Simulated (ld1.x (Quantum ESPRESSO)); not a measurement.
## What the settings do to the TM potential of Am (Z = 95)

Base potential:

ld1.x (Quantum ESPRESSO) 7.5 input, shortened:

```
&input
   title='Am', zed=95., rel=1, dft='PZ', iswitch=3,
   config='[Rn] 5f7 6d0.5 7s1.5 7p0'
 /
 &inputp
   pseudotype=2, tm=.true., lloc=0,
   nlcc=.false.
 /
4
6P  2  1   6.00   0.00  1.80  1.80  0.0
6D  3  2   0.50   0.00  4.20  4.20  0.0
5F  4  3   7.00   0.00  0.95  0.95  0.0
6S  1  0   2.00   0.00  1.45  1.45  0.0
 &test
   configts(1)='5f7 6s2 6p6 6d0.5 7s1.5 7p0'
 /
```

Occupied shells without a wave of their own: 7s. They enter only through the test configuration that unscreens the potential.

All-electron outer shells of the reference configuration (LDA (PZ), scalar-relativistic, ld1.x):

| shell | level (eV) | outermost node (bohr) | outermost maximum (bohr) |
| --- | --- | --- | --- |
| 5p | -232.52 | 0.39 | 0.67 |
| 5d | -110.96 | 0.41 | 0.75 |
| 6s | -50.79 | 0.73 | 1.26 |
| 6p | -22.77 | 0.83 | 1.52 |
| 7s | -3.99 | 1.66 | 3.39 |
| 5f | -2.43 | 0.41 | 0.96 |
| 6d | -1.24 | 1.01 | 2.48 |
| 7p | -1.00 | 2.15 | 5.19 |

Cutoffs, loose and tight: the cutoffs (Ry, on a coarse ladder) from which the occupation-weighted sum of valence levels, in a spherical-Bessel basis at the reference potential, stays within 10 and 1 mRy of its value at 400 Ry. They do not see the model core or the augmentation charge, which bear on the density cutoff. Test errors are all-electron minus pseudo excitation energies from the reference, over the configurations 5f7 6s2 6p6 6d0 7s2 7p0; 5f7 6s2 6p6 6d0 7s1 7p0; 5f7 6s2 6p6 6d0 7s0 7p0; 5f7 6s2 6p5 6d0 7s2 7p0; 5f7 6s2 6p6 6d0 7s1 7p1; 5f8 6s2 6p6 6d0 7s0 7p0; 5f7 6s2 6p6 6d1 7s0 7p0 (two spin-polarised tests are not counted in the largest error). A dash means not determined; rows that change the core or the reference have their own tests. The largest error is taken over the tests solved by every variant that gives reliable tests at all: 5f7 6s2 6p6 6d0 7s1 7p0; 5f7 6s2 6p6 6d0 7s2 7p0; 5f7 6s2 6p6 6d1 7s0 7p0; 5f8 6s2 6p6 6d0 7s0 7p0.

```tsv
change	outcome	cutoff, loose	cutoff, tight	bound ghosts	largest test error (meV)
base	generated	200 Ry	260 Ry	none	-162
wave 6s (bound): rc 1.45 bohr becomes 6s (bound): rc 0.92 bohr	failed: run_pseudo: Errors in PS-KS equation	–	–	–	–
wave 6s (bound): rc 1.45 bohr becomes 6s (bound): rc 1.14 bohr	generated, misses its reference levels by 0.23 eV	230 Ry	300 Ry	none	-444
wave 6s (bound): rc 1.45 bohr becomes 6s (bound): rc 1.30 bohr	generated	200 Ry	260 Ry	none	-172
wave 6s (bound): rc 1.45 bohr becomes 6s (bound): rc 1.44 bohr	generated	200 Ry	260 Ry	none	-162
wave 6s (bound): rc 1.45 bohr becomes 6s (bound): rc 1.66 bohr	generated	200 Ry	260 Ry	none	-248
wave 6s (bound): rc 1.45 bohr becomes 6s (bound): rc 1.78 bohr	failed: run_pseudo: Errors in PS-KS equation	–	–	–	–
wave 6s (bound): rc 1.45 bohr becomes 6s (bound): rc 2.16 bohr	failed: run_pseudo: Errors in PS-KS equation	–	–	–	–
```

(1) What comes out with this change to the base: wave 6s (bound): rc 1.45 bohr becomes 6s (bound): rc 2.02 bohr?

## Answers

(1) outcome: generated, misses its reference levels by 0.65 eV; cutoff, loose: 200 Ry; cutoff, tight: 260 Ry; bound ghosts: none; largest test error (meV): -1261.

Reading the sweep of the s radius (base included, trends over the rows without a ghost): The loose cutoff stays near 200 Ry. The generation fails at 0.92, 1.78, 2.16 bohr.

Run times: 9 timed runs behind this (3 unconverged or failed) lasted 0.58 to 6.1 s of wall time each (median 3.3 s), on one thread (processor not recorded).
